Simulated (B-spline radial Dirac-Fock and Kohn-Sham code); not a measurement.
Scattering functions of Cm⁹⁰⁺

System: curium as Cm⁹⁰⁺, configuration [He] 2s2 2p2.

These are calculated numbers from a B-spline atomic structure program; the model is relativistic Hartree-Fock (Dirac-Fock) wave functions, averaged over the configuration. f₀ is the Fourier transform of the spherical electron density, S the Waller-Hartree incoherent function, and s = sin θ/λ. The electron scattering factor follows from the Mott-Bethe formula f_e = 0.023934 Å⁻¹·(Z − f₀)/s².

| s (Å⁻¹) | f₀ | S | f_e (Å) |
| --- | --- | --- | --- |
| 0 | 6.000 | 0.000 | – |
| 0.05 | 6.000 | 0.000 | 861.626 |
| 0.1 | 5.999 | 0.001 | 215.408 |
| 0.15 | 5.998 | 0.003 | 95.738 |
| 0.2 | 5.996 | 0.005 | 53.854 |
| 0.25 | 5.994 | 0.009 | 34.467 |
| 0.3 | 5.992 | 0.012 | 23.936 |
| 0.35 | 5.989 | 0.017 | 17.586 |
| 0.4 | 5.985 | 0.022 | 13.465 |
| 0.45 | 5.981 | 0.028 | 10.640 |
| 0.5 | 5.977 | 0.034 | 8.618 |
| 0.6 | 5.967 | 0.049 | 5.986 |
| 0.7 | 5.955 | 0.067 | 4.398 |
| 0.8 | 5.941 | 0.087 | 3.368 |
| 0.9 | 5.926 | 0.110 | 2.662 |
| 1 | 5.909 | 0.135 | 2.156 |
| 1.1 | 5.890 | 0.162 | 1.782 |
| 1.2 | 5.869 | 0.192 | 1.498 |
| 1.4 | 5.823 | 0.260 | 1.101 |
| 1.6 | 5.771 | 0.335 | 0.844 |
| 1.8 | 5.712 | 0.419 | 0.667 |
| 2 | 5.648 | 0.511 | 0.541 |
| 2.5 | 5.465 | 0.767 | 0.347 |
| 3 | 5.253 | 1.054 | 0.241 |
| 3.5 | 5.020 | 1.359 | 0.178 |
| 4 | 4.772 | 1.672 | 0.136 |
| 5 | 4.257 | 2.281 | 0.088 |
| 6 | 3.750 | 2.825 | 0.061 |

f₀ starts at the number of electrons, 6. The sum of ⟨r²⟩ over the electrons is 0.01252 bohr². For an ion f_e diverges as s goes to zero, because of the net charge.
